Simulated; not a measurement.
Exchange energies: the exact (Fock) value of the Kohn-Sham orbitals and density-functional approximations, as 100 (|E| - |E exact|)/|E exact|, negative where the magnitude is too small. Species: Cf70+ [Ar] 3d10; Rh27+ [Ar]. Method: non-relativistic Kohn-Sham, exchange-only PBE, spin-polarised, spherical densities, point nucleus; computed with a radial shooting solver on a logarithmic mesh with Libxc functionals. Every spin shell is full or empty, so the densities are truly spherical. Functionals are evaluated on that one density, not self-consistently.

functional          Cf70+     Rh27+
exact (hartree)  -301.805  -93.5411
LDA                 -5.32     -6.59
B88                 -0.25     +0.15
revPBE              -0.53     -0.09
PW86                -0.58     +0.29
OPTX                +1.17     +0.64
B86b                -0.33     +0.14
TPSS                -0.60     +0.13
revTPSS             -1.20     -0.64
SCAN                -0.02     +0.30
MS2                 -0.91     -0.14
Tao-Mo              -1.11     -0.39

Of two timed runs behind this, the shorter needed 0.17 s of wall time and the longer 0.19 s, on one thread (processor not recorded).
